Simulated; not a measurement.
The numbers below are computed, except where a source is named.
Problem. Excited configurations of Ac IV: one electron is placed in a higher orbital outside [Hg] 6p5. The ground configuration is [Rn]. Code: a radial shooting solver on a logarithmic mesh with Libxc functionals. Model: Dirac Kohn-Sham, LDA (Slater exchange, Perdew-Wang correlation), spin-unpolarised, spherical densities, point nucleus; open shells fill j = l - 1/2 first. Excitation = E - E(ground); binding = E(ion) - E, where the ion is the core of charge +4; n* = 4/sqrt(2 binding) in atomic units, and the quantum defect is n - n*.

| outer orbital | excitation (eV) | binding (eV) | n* | quantum defect | eigenvalue (eV) | <r> (bohr) |
|---|---|---|---|---|---|---|
| 5f5/2 | 18.396 | 26.591 | 2.861 | 2.139 | -20.474 | 1.727 |
| 6d3/2 | 18.295 | 26.691 | 2.856 | 3.144 | -22.537 | 2.637 |
| 6f5/2 | 32.047 | 12.939 | 4.102 | 1.898 | -10.993 | 4.883 |
| 7s1/2 | 19.579 | 25.408 | 2.927 | 4.073 | -22.368 | 3.388 |
| 7d3/2 | 31.128 | 13.858 | 3.963 | 3.037 | -12.157 | 5.403 |
| 7f5/2 | 36.464 | 8.522 | 5.054 | 1.946 | -7.441 | 8.305 |

Estimate the row for 7p1/2.

Solution. excitation (eV) 23.962; binding (eV) 21.024; n* 3.218; quantum defect 3.782; eigenvalue (eV) -18.435; <r> (bohr) 3.842. The Delta-SCF ionisation energy is 44.987 eV (NIST Atomic Spectra Database: 45 eV, semi-empirical). Self-interaction in the functional shifts the binding energies and quantum defects, so they are the method's values and not measured ones. Spin polarisation and multiplet splitting are left out, so open shells lie too high by an amount that depends on their filling.

Beside tabulated values, note that spin-unpolarised runs miss the spin-polarisation part of the exchange energy of open shells.

Run times: 9 timed runs behind this took 0.27 to 0.39 s of wall time each (median 0.36 s), on one thread (processor not recorded).
